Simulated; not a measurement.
Np71+, 22 electrons, occupied as [Ar] 3d4.

All-electron calculation, scalar-relativistic Kohn-Sham, LDA (Slater exchange, VWN5 correlation), spin-polarised, spherical densities, finite nucleus; open shells are filled with parallel spins first (spin-orbit coupling, left out, can overturn this in heavy ions); Fermi nuclear charge, rms radius 5.7436 fm. Program: a radial shooting solver on a logarithmic mesh with Libxc functionals.

Energy parts (eV):
total: -629728.87
kinetic: 766129.20
electron-nucleus: -1459485.59
Hartree: 70636.76
exchange-correlation: -7009.24

Orbitals (lengths in bohr, moments of r in powers of bohr):
orbital  occ.  eigenvalue (eV)      <r>      <r^2>
1s up       1        -124530.7  0.01345  0.0002543
1s down     1        -124529.8  0.01345  0.0002542
2s up       1        -27805.97  0.05616   0.003753
2s down     1        -27779.98  0.05613   0.003749
2p up       3        -23990.98  0.05235   0.003356
2p down     3        -23968.29  0.05231   0.003350
3s up       1        -10589.01   0.1396    0.02228
3s down     1        -10557.04   0.1398    0.02233
3p up       3        -9504.212   0.1419    0.02331
3p down     3        -9473.237   0.1421    0.02338
3d up       4        -8701.013   0.1272    0.01869
3d down     0        -8662.798   0.1274    0.01877
4s up       0        -5458.567   0.2670    0.08034
4s down     0        -5446.776   0.2674    0.08061
4p up       0        -5031.919   0.2758    0.08638
4p down     0        -5020.761   0.2764    0.08669

The highest occupied level is 3d up at -8701.0 eV. For comparison, the ionisation energy in NIST's Atomic Spectra Database is 8890 eV (theoretical). In exact Kohn-Sham theory the highest level is minus the ionisation energy; the functional's error, spin-orbit coupling or QED terms that a run lacks, the filling of open shells and the uncertainty of a tabulated value can all part the two. The density falls to 0.001 e/bohr^3 at r = 0.48 bohr. The electron density at the nucleus is 7.387e+06 e/bohr^3 (large components only). Summed over all electrons, <r^2> = 0.2876 bohr^2, which gives a Langevin (diamagnetic) susceptibility term of -0.228 x 10^-6 cm^3/mol. Spin moment in Bohr magnetons: 4.

Time and hardware: the calculation behind this needed 0.14 s on one thread (processor not recorded).
